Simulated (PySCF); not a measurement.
Structure revision by computed shifts

A compound C₅H₆O₂ gives the data below (simulated from a calculation) and was assigned the structure `COc1ccoc1`.

13C{1H} NMR (computed): δ 164.1 (C), 133.7 (CH), 118.8 (CH), 84.6 (CH), 54.4 (CH3).

1H NMR (400 MHz, computed): δ 6.81 (dd, J = 2.6, 1.0 Hz, 1H), 6.43 (dd, J = 3.8, 2.6 Hz, 1H), 5.36 (dd, J = 3.8, 1.0 Hz, 1H), 3.80 (s, 3H).

Relativity neglected, one averaged value for each set of equivalent atoms, one conformer, isolated molecule. Shieldings: GIAO PBE0/pcSseg-1; couplings computed with B3LYP/pcJ-1 (without the spin–dipole term); PBE0-D3(BJ)/def2-SVP geometry; PySCF 2.14.0 with density-fitted response routines.

δ = σ(ref) − σ, references computed at the same level: TMS for 1H, 13C.

Question: Compare with the shifts computed for the proposed structure, pairing carbons in order of shift.

Answer: Structure with atom numbers: `[CH3:1][O:2][c:3]1[cH:4][cH:5][o:6][cH:7]1`; H(Xn) means a hydrogen on atom n.

| atom | computed for proposal | given list | difference |
| --- | --- | --- | --- |
| C3 | 156.9 | 164.1 | -7.2 |
| C5 | 145.7 | 133.7 | +12.0 |
| C7 | 123.1 | 118.8 | +4.3 |
| C4 | 109.0 | 84.6 | +24.4 |
| C1 | 56.5 | 54.4 | +2.1 |

The rms difference is 12.8 ppm and the largest +24.4 ppm at C4 (aromatic CH). The proposal doesn't fit.

Question: Which isomer fits?

Answer: `COc1ccco1`.

1. Carbon types of the structure: 1 × C, 3 × CH, 1 × CH3, which accounts for all hydrogens.
2. δC 164.1: aromatic carbon bearing oxygen; an ipso carbon deshielded by its heteroatom.
3. δC 133.7: aromatic CH next to the ring oxygen.
4. δC 118.8, 84.6: aromatic CH.
5. δC 54.4: methyl carbon bonded to O; the inductive effect lowers its shielding.
6. The protons at 5.36 and 6.43 share a coupling of 3.8 Hz (vicinal, an ortho-type coupling).

Other isomers checked: OCc1ccco1 (rms 14.0 ppm); OCc1ccoc1 (rms 17.7 ppm).

The data come from this structure; uniqueness wasn't tested.

Splittings below 1 Hz are ignored in the labels, and close J values are merged. Unscaled 3J(H,H) at this level run about 10 % above measured values. Shifts are as computed. Against solution values, carbons near 30 ppm lie about +2 ppm off and those near 130 ppm about +5 ppm. Of 1211 compounds with measured shifts, 218 miss one by over three times the rms of a fit or turn the order of signals round; such compounds aren't used in these exercises.

Wall-clock times with 13 atoms in the input: PBE0/pcSseg-1 NMR shielding (4 runs), 10 to 16 s each; B3LYP/pcJ-1 indirect spin-spin coupling, 38 s. They ran on one thread (processor not recorded). This isn't a like-for-like benchmark.
